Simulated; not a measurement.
The same substitution along the group B, Al, Ga, In.

Computed with an electronic-structure code on PBE0-D4/def2-TZVP structures; ΔE is electronic, products minus reactants. CCSD(T)/CBS adds triple-zeta CCSD(T) − MP2 to the extrapolated MP2 energy (def2 sets, frozen cores). This one scheme is used for every species. Elements past krypton have def2 core potentials. For Ga, In outer-core shells are correlated without core-valence functions, which leaves a few kJ/mol of doubt a bond. Scalar relativity is left out up to krypton. One conformer a species, not always the lowest.

```
                                                          reaction  CCSD/CBS(def2) (kJ/mol)  CCSD(T)/CBS(def2) (kJ/mol)
                         `CB(N)O` + `N=C=C=O` → `CN=C=C=O` + `NBO`                       57                          56
`[CH3][Al]([NH2])[OH]` + `N=C=C=O` → `CN=C=C=O` + `[NH2][AlH][OH]`                       58                          57
`[CH3][Ga]([NH2])[OH]` + `N=C=C=O` → `CN=C=C=O` + `[NH2][GaH][OH]`                       54                          54
`[CH3][In]([NH2])[OH]` + `N=C=C=O` → `CN=C=C=O` + `[NH2][InH][OH]`                       43                          43
```

Largest T1 diagnostic: 0.019, for `N=C=C=O`.

Wall-clock times of runs on species here (5 to 10 atoms): PBE0-D4/def2-TZVP relaxation (10 runs), 12 to 46 s each; PBE0-D4/def2-TZVP vibrational analysis (10 runs), 32 s to 2.7 min each. They ran on 2 to 4 threads of various AMD EPYC, Arm Neoverse and Intel Xeon processors (where recorded). Some hosts were shared, and the program was a development build.
